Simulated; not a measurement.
Values are calculated unless marked as measured or tabulated.
Task: Neutral roentgenium, [Rn] 5f14 6d10 7s1. Level of theory: non-relativistic Kohn-Sham, r2SCAN, spin-polarised, spherical densities, point nucleus; meta-GGA in the generalised Kohn-Sham scheme (a radial shooting solver on a logarithmic mesh with Libxc functionals). Every spin shell is full or empty, so the densities are truly spherical. Functionals are evaluated on that one density, not self-consistently. Rank these orbital-free kinetic functionals by their error against the exact value of the orbitals, and give that value: Thomas-Fermi, von Weizsacker, TF + vW, TF + vW/9, revAPBEK, Perdew 92, Thakkar, LKT, PG1, DePristo-Kress.

Result: Exact: 40075.5 hartree. From best to worst, with 100 (|E| - |E exact|)/|E exact| (equal figures are ties): revAPBEK +0.17, DePristo-Kress -0.19, Perdew 92 -0.61, TF + vW/9 -0.62, Thakkar -0.85, Thomas-Fermi -4.14, PG1 +10.95, LKT +14.09, TF + vW +27.56, von Weizsacker -68.30.

Run time: the calculation behind this took 0.34 s of wall time on one thread (processor not recorded).
